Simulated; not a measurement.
Input: A basis named .json is the Basis Set Exchange file of that set.

Input:
```yaml
crystal:
  periodic: [false, false, false]
  atoms:
    - {symbol: Sn, position_ang: [-0.00000000, -0.00000000, -0.26145457]}
    - {symbol: O, position_ang: [0.00000000, 0.00000000, 1.63409107]}
basis:
  gaussian:
    orbitals: def2-QZVPPD.json
total_charge: -1
magnetization: {spin_polarized: true, initial_magnetization: 1}
correlation: {method: ccsd_t, electrons: outside_noble_gas}
```

Task: What final total energy does it print?

Result: -288.62035 Eh (CCSD(T)/def2-QZVPPD). The basis has 154 functions, with the def2 core potential on Sn; 10 core orbitals are left uncorrelated. The reference for this SnO⁻ doublet is a UHF saddle point (⟨S²⟩ = 0.78). The lowest UHF solution found is heavily spin-contaminated (⟨S²⟩ = 1.52) and gives a higher CCSD energy.
